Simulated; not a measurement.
Isomers of C2H9GeN, relaxed with PBE0-D4/def2-TZVP; electronic energies, one conformer each and not always the lowest. Functionals use def2-TZVPP; CBS adds triple-zeta CCSD(T) − MP2 to the MP2 limit of def2-TZVPP and def2-QZVPP.

Outer-core shells of Ge are correlated without core-valence functions. Scalar relativity is left out up to krypton. Spin–orbit coupling is left out.

(1) Order them by energy at frozen-core CCSD(T)/CBS, lowest first. (Estimate.)
A. `CN[CH2][GeH3]`
B. `C[NH][GeH2][CH3]`
C. `CC[NH][GeH3]`
D. `C[N](C)[GeH3]`

(2) How do r2SCAN-D4, ωB97M-V, PBE-D4, MP2/CBS(def2) place them (kcal/mol, against `C[NH][GeH2][CH3]`)? (Estimate.)

Answers

(1) B (0.0 kcal/mol), C (6.0 kcal/mol), D (14.5 kcal/mol), A (19.1 kcal/mol).

(2) The calculation gave: 
| isomer | r2SCAN-D4 | ωB97M-V | PBE-D4 | MP2/CBS(def2) |
| --- | --- | --- | --- | --- |
| `CC[NH][GeH3]` | 5.8 | 5.8 | 5.6 | 6.6 |
| `C[N](C)[GeH3]` | 14.0 | 14.1 | 13.3 | 15.1 |
| `CN[CH2][GeH3]` | 18.5 | 18.4 | 17.0 | 20.3 |

Wall-clock times of runs on species here: CCSD(T)/def2-TZVPP single point (4 runs), 6 s to 5.4 min each. They ran on 2 to 4 threads of AMD EPYC 7R13 or Arm Neoverse V1, plus one NVIDIA H100 GPU for one of the runs. Shared hosts and GPUs; development build.
